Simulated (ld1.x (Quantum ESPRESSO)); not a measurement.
**BLYP ultrasoft dataset for Ta (Z = 73), scalar-relativistic all-electron reference.**

tantalum, ultrasoft, made with ld1.x (Quantum ESPRESSO) 7.5 (BLYP, scalar-relativistic). Core [Kr] 4d10 4f14, reference 5s2 5p6 5d3 6s1 6p1. Waves: 5s (bound): rcut 1.70, rcutus 2.05 bohr; 6s (bound): rcut 1.70, rcutus 2.05 bohr; 5p (bound): rcut 1.80, rcutus 2.20 bohr; 6p (bound): rcut 1.80, rcutus 2.20 bohr; 5d (bound): rcut 1.50, rcutus 1.95 bohr; 5d channel at 0.05 Ry: rcut 1.50, rcutus 1.95 bohr; 5f channel at 0.2 Ry: rcut 1.40, rcutus 1.95 bohr; 5f channel at 2.4 Ry: rcut 1.40, rcutus 1.95 bohr. Local part: all-electron potential smoothed inside 1.65 bohr (lloc = -1). Core correction: a·sin(br)/r model core inside 1.00 bohr. Augmentation charge: built from norm-conserving waves at rcut, not smoothed further.

All-electron outer shells of the reference configuration (BLYP, scalar-relativistic, ld1.x):

```
shell  level (eV)  outermost node (bohr)  outermost maximum (bohr)
   4d     -223.41                   0.22                      0.46
   5s      -74.35                   0.54                      0.98
   5p      -40.73                   0.58                      1.13
   4f      -25.98                      –                      0.44
   6s       -6.31                   1.32                      2.71
   5d       -4.77                   0.65                      1.58
   6p       -1.98                   1.59                      3.80
```

Does the generator finish with these settings?

Yes, a potential is produced.

Is the overlap operator S = 1 + Σ q|β⟩⟨β| positive definite (Bessel basis up to 400 Ry)?

No: its lowest eigenvalue is -0.189, in the p channel, so the generalised eigenproblem breaks down once the basis is large enough.

Tests: 5s2 5p6 5d3 6s2 6p0; 5s2 5p6 5d3 6s1 6p0; 5s2 5p6 5d3 6s0 6p0; 5s2 5p6 5d3 6s1.5 6p0; 5s2 5p6 5d4 6s1 6p0; 5s1 5p6 5d3 6s2 6p0; 5s2 5p6 5d3 6s0 6p1. Which has the largest error in its energy relative to the reference configuration, and how large is it?

5s1 5p6 5d3 6s2 6p0, with -4148 meV (all-electron minus pseudo) on +74.86 eV.

A Bessel basis up to 400 Ry misses an occupied level by 0.06 Ry, so cutoffs and ghosts were not judged. Its overlap operator is not positive definite in a basis up to 400 Ry (lowest eigenvalue s -0.03, p -0.19), so the file is unfit for use: the generalised eigenproblem breaks down once the basis is large enough, and its test numbers describe a broken file. The potential misses its own reference levels by up to 1.7 eV, so it is not fit for use.

Cost: the run behind this needed 4.6 s of wall time on one thread (processor not recorded).
